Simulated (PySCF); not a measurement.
C6H11O, doublet, at a GFN2-xTB geometry.

Input for PySCF:
```python
from pyscf import gto, scf, mp

mol = gto.Mole()
mol.atom = '''
    C    -1.65634730    1.87644218   -0.36374093
    C    -0.95294037    0.59143025   -0.45007657
    C    -1.88348433   -0.59191470   -0.19904834
    C     0.21475076    0.58077831    0.60352342
    C     1.13290251   -0.58691461    0.34703274
    C     2.26085605   -0.29995557   -0.61177397
    O     0.96462992   -1.67010032    0.85157167
    H    -2.48157420    1.99773403    0.31076320
    H    -1.25949758    2.75053785   -0.84352557
    H    -0.48813316    0.49254899   -1.43902477
    H    -2.62839017   -0.65616209   -0.98871208
    H    -2.39751921   -0.47206496    0.75176355
    H    -1.32384492   -1.52292057   -0.17051116
    H    -0.22966139    0.49164889    1.59477409
    H     0.76497174    1.51843168    0.52816450
    H     1.89641650    0.24134051   -1.48135408
    H     2.73905432   -1.22539475   -0.92137717
    H     2.99671484    0.32590792   -0.10903183
'''
mol.basis = 'sto-3g'
mol.spin = 1
mol.verbose = 5
mol.build()

mf = scf.UHF(mol)
mf.kernel()

pt = mp.MP2(mf, frozen=6)
pt.kernel()
print('E(MP2) = %.10f' % pt.e_tot)
```

### Question
What does this run give for the SCF-reference dipole moment, SCF-reference Mulliken (on the basis functions themselves) charges in atom order, SCF-reference HOMO energy, total energy, nuclear repulsion energy?

### Answer

The SCF-reference dipole moment is 1.83 D and the SCF-reference Mulliken (on the basis functions themselves) charges in atom order comes out as C1 -0.11, C2 -0.03, C3 -0.18, C4 -0.13, C5 0.21, C6 -0.21, O7 -0.23, H8 0.05, H9 0.05, H10 0.05, H11 0.06, H12 0.06, H13 0.07, H14 0.07, H15 0.06, H16 0.07, H17 0.07, H18 0.07. The SCF-reference HOMO energy is -8.12 eV, the total energy is -304.974257 Ha and the nuclear repulsion energy is 305.0226 Eh.

These values belong to the state on which the SCF converged, which isn't shown to be the lowest.
